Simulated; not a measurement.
Reactions of C2H8SSi2 (`C=C(S)[SiH2][SiH3]`).

Program: an electronic-structure code. Geometries: PBE0-D4/def2-TZVP. ΔE: electronic, gas phase. CCSD(T)/CBS is the MP2 limit (def2-TZVPP, def2-QZVPP) plus CCSD(T) − MP2 in def2-TZVPP, frozen cores. This one scheme is used for every species. DFT in def2-TZVPP. def2 core potentials past Kr. For Ge, I, Se, Sn outer-core shells are correlated without core-valence functions, which leaves a few kJ/mol of doubt a bond. Scalar relativity is left out up to krypton. One conformer a species, not always the lowest.

| reaction | CCSD/CBS(def2) (kcal/mol) | MP2/CBS(def2) (kcal/mol) | PBE0-D4 (kcal/mol) | PBE-D4 (kcal/mol) | CCSD(T)/CBS(def2) (kcal/mol) |
| --- | --- | --- | --- | --- | --- |
| `C=C(S)[SiH2][SiH3]` + `FB[SeH]` → `FB([SiH3])[SeH]` + `C=C([SiH3])S` | 5.3 | 5.6 | 6.1 | 5.7 | 5.3 |
| `C=C(S)[SiH2][SiH3]` + H₂ → `C=CS` + `[SiH3][SiH3]` | -5.4 | -1.1 | -4.2 | -3.1 | -3.7 |
| `C=C(S)[SiH2][SiH3]` + Cl₂ → `[SiH3][SiH2]Cl` + `C=C(S)Cl` | -48.0 | -50.5 | -47.2 | -45.0 | -47.3 |
| `C=C(S)[SiH2][SiH3]` + `C=C(O)[SiH3]` → `O/C([SiH3])=C/[SiH3]` + `C=C([SiH3])S` | -1.0 | -2.5 | 0.9 | 1.5 | -1.0 |
| `C=C(S)[SiH2][SiH3]` + H–F → `F[SiH2][SiH3]` + `C=CS` | -28.4 | -25.4 | -25.5 | -24.9 | -26.8 |
| `C=C(S)[SiH2][SiH3]` + `[NH2][SnH2][OH]` → `[OH][SnH2][NH][SiH3]` + `C=C([SiH3])S` | -15.4 | -16.5 | -11.0 | -9.4 | -14.9 |
| `C=C(S)[SiH2][SiH3]` + `C=C=[CH][GeH3]` → `C=C=C[SiH2][SiH3]` + `C=[C](S)[GeH3]` | -0.6 | -0.5 | -0.1 | -0.1 | -0.5 |
| `C=C(S)[SiH2][SiH3]` + `[OH][GeH3]` → `[OH][GeH2][SiH2][SiH3]` + `C=CS` | -4.2 | -2.1 | -5.5 | -5.9 | -3.8 |
| `C=C(S)[SiH2][SiH3]` + HI → `[SiH3][SiH2]I` + `C=CS` | -21.3 | -21.7 | -20.3 | -19.3 | -20.5 |
| `C=C(S)[SiH2][SiH3]` + H₂S → `[SiH3][SiH2]S` + `C=CS` | -12.6 | -11.8 | -12.7 | -12.2 | -11.9 |

Largest T1 diagnostic: 0.013, for `[NH2][SnH2][OH]`.

Wall times of runs on species here (2 to 13 atoms): PBE-D4/def2-TZVPP single point (25 runs), 0.1 to 3.7 s each; CCSD(T)/def2-QZVPP single point (7 runs), 0.15 s to 5.6 min each; MP2/def2-QZVPP single point (18 runs), 8 to 46 s each; CCSD(T)/def2-TZVPP single point (25 runs), 0.1 s to 4.7 min each. They ran on 2 to 4 threads of various AMD EPYC, Arm Neoverse and Intel Xeon processors (where recorded). Some hosts were shared with other jobs. The program was a development build.
